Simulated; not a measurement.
Values are calculated unless marked as measured or tabulated.
All-electron atom: Xe LII in [He] 2s1 (the NIST ground configuration). Code: a radial shooting solver on a logarithmic mesh with Libxc functionals. Model: scalar-relativistic Kohn-Sham, PBE, spin-polarised, spherical densities, point nucleus; open shells are filled with parallel spins first (spin-orbit coupling, left out, can overturn this in heavy ions).

Local quantities along the radius. ELF = 1/(1 + alpha^2) is the electron localisation function; alpha = (tau - tau_W)/tau_unif compares the Pauli kinetic energy density with that of the uniform gas (summed over spins). tau is taken from the large components.

r (bohr)	ELF	alpha
0.001429	1.000	0.00005787
0.001759	1.000	0.00006983
0.002183	1.000	0.00008749
0.002709	1.000	0.0001135
0.003362	1.000	0.0001531
0.00414	1.000	0.0002127
0.005138	1.000	0.0003139
0.006377	1.000	0.0004891
0.007914	1.000	0.0008101
0.009744	1.000	0.001406
0.01209	1.000	0.002698
0.01501	1.000	0.005691
0.01863	1.000	0.01344
0.02293	0.999	0.03491
0.02846	0.988	0.1097
0.03533	0.862	0.4003
0.04384	0.316	1.472
0.05398	0.095	3.092
0.067	0.230	1.831
0.08315	0.846	0.4268
0.1032	0.993	0.08362
0.1281	1.000	0.01682
0.1577	1.000	0.003632
0.1957	1.000	0.0007126
0.2429	1.000	0.0001278
0.3015	1.000	0.00001985
0.3712	1.000	2.731e-06

On this mesh the ELF has minima near r = 0.054 bohr, which separate the shells.

Run time: the run behind this took 0.07 s of wall time on one thread (processor not recorded).
